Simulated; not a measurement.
A series at Sc: from `[CH3][Sc]([CH3])[CH3]`, ligands are replaced one by one, each step taking up HCl and setting free CH₄; n counts the steps. PBE0-D4/def2-TZVP geometries.

```json
{"n": "0", "molecule": "`[CH3][Sc]([CH3])[CH3]`", "HOMO energy, ωB97M-V/def2-TZVPP (eV)": "?"}
{"n": "1", "molecule": "`[CH3][Sc]([CH3])[Cl]`", "HOMO energy, ωB97M-V/def2-TZVPP (eV)": "-9.51"}
{"n": "2", "molecule": "`[CH3][Sc]([Cl])[Cl]`", "HOMO energy, ωB97M-V/def2-TZVPP (eV)": "-10.13"}
{"n": "3", "molecule": "`[Cl][Sc]([Cl])[Cl]`", "HOMO energy, ωB97M-V/def2-TZVPP (eV)": "-11.47"}
```

Question: By hand: fit a straight line y = ȳ + b (n − n̄) to the 3 given rows and predict n = 0.

Answer: n̄ = 2.000, ȳ = -10.370; Σ(n − n̄)(y − ȳ) = -1.960, Σ(n − n̄)² = 2.000, so b = -0.980 eV a step. Prediction: -10.370 + (-0.980) × (-2.000) = -8.41 eV.

Question: By hand: compare with the computed value, -9.03 eV, and give the steps along the whole series.

Answer: The line misses by -0.62 eV (computed minus predicted). Steps: -0.48, -0.62, -1.34 eV.

The steps grow at each stage, from -0.48 to -1.34 eV, so the series is curved and an end member is harder to predict than an inner one. The highest orbital can change its character along such a series. The miss is 25.4 % of the series' range.

Wall-clock times of runs on species here (4 to 13 atoms): PBE0-D4/def2-TZVPP single point (4 runs), 2.3 to 3.6 s each; PBE0-D4/def2-TZVP vibrational analysis (4 runs), 25 s to 3.1 min each. They ran on 4 threads of Arm Neoverse V2 or Intel Xeon Platinum 8259CL. The hosts were shared, so the times are rough. The program was a development build.
